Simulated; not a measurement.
Reactions of `FC[SiH](F)[AlH2]`.

Calculated with an electronic-structure code (gas phase, PBE0-D4/def2-TZVP geometries, no zero-point term in ΔE). CCSD(T)/CBS adds triple-zeta CCSD(T) − MP2 to the extrapolated MP2 energy (def2 sets, frozen cores). This one scheme is used for every species. Functionals use def2-TZVPP. Triplets are unrestricted, without spin–orbit coupling. For Ge, Se outer-core shells are correlated without core-valence functions, which leaves a few kJ/mol of doubt a bond. Scalar relativity is left out up to krypton. Each species was taken in one conformer, which may not be the lowest.

```csv
reaction,PBE-D4 (kJ/mol),B2PLYP (kJ/mol),CCSD/CBS(def2) (kJ/mol),CCSD(T)/CBS(def2) (kJ/mol)
`FC[SiH](F)[AlH2]` + HCl → `FC[SiH](F)Cl` + `[AlH3]`,-101,-120,-118,-117
`FC[SiH](F)[AlH2]` + GeH₄ → `F[SiH]([AlH2])[GeH3]` + `CF`,-42,-36,-38,-39
`FC[SiH](F)[AlH2]` + H–F → `F[SiH](F)[AlH2]` + `CF`,-151,-174,-168,-164
`FC[SiH](F)[AlH2]` + H₂S → `FC[SiH](F)S` + `[AlH3]`,-68,-79,-78,-78
`FC[SiH](F)[AlH2]` + `CC(C)N` → `CC(C)[NH][AlH2]` + `FC[SiH2]F`,-94,-116,-111,-111
`FC[SiH](F)[AlH2]` + HCl → `[AlH2][Cl]` + `FC[SiH2]F`,-160,-186,-183,-181
`FC[SiH](F)[AlH2]` → `F[SiH](F)[AlH2]` + `[CH2]` (triplet),241,207,201,213
`FC[SiH](F)[AlH2]` → `F[CH2][AlH2]` + `F[SiH]`,206,187,194,197
`FC[SiH](F)[AlH2]` + `[SiH3][SeH]` → `[AlH2][Se][SiH3]` + `FC[SiH2]F`,-130,-146,-148,-148
`FC[SiH](F)[AlH2]` → `F[SiH2][AlH2]` + `[CH]F`,399,377,376,379
```

Largest T1 diagnostic: 0.018, for `[CH]F`.

Wall-clock times of runs on species here (2 to 15 atoms): PBE-D4/def2-TZVPP single point (22 runs), 0.2 to 6.6 s each; PBE0-D4/def2-TZVPP single point (22 runs), 0.15 to 7.5 s each; CCSD(T)/def2-TZVPP single point (22 runs), 0.25 s to 17 min each; PBE0-D4/def2-TZVP vibrational analysis (21 runs), 1.2 s to 4.3 min each. They ran on 2 to 4 threads of various AMD EPYC, Arm Neoverse and Intel Xeon processors (where recorded). Some hosts were shared, and the program was a development build.
